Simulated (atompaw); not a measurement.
## Building the PAW (atompaw) potential for silicon (Si) (PBE, non-relativistic).

atompaw 4.2.0.5 input, output lines left out:

```
Si 14
GGA-PBE loggrid 1500 logderivrange -3 5 201
3 3 0 0 0 0
3 1 1.5
0 0 0
c
c
v
c
v
2
2.45 1.85 2.25 1.70
y
-0.7
n
y
-0.1
n
y
0.2
y
2.35
n
bloechl sinc
3 -0.5 troulliermartins
```

All-electron outer shells of the reference configuration (PBE, non-relativistic, ld1.x):

| shell | level (eV) | outermost node (bohr) | outermost maximum (bohr) |
| --- | --- | --- | --- |
| 3s | -14.68 | 0.72 | 1.77 |
| 3p | -7.69 | 0.72 | 2.09 |

Task: Is a potential produced?

Result: No. atompaw 4.2.0.5 stopped with "atompaw: terminating projector 1000": the iteration for the Blöchl projector did not settle.

Run time: the atompaw run behind this lasted 0.14 s of wall time on one thread (processor not recorded).
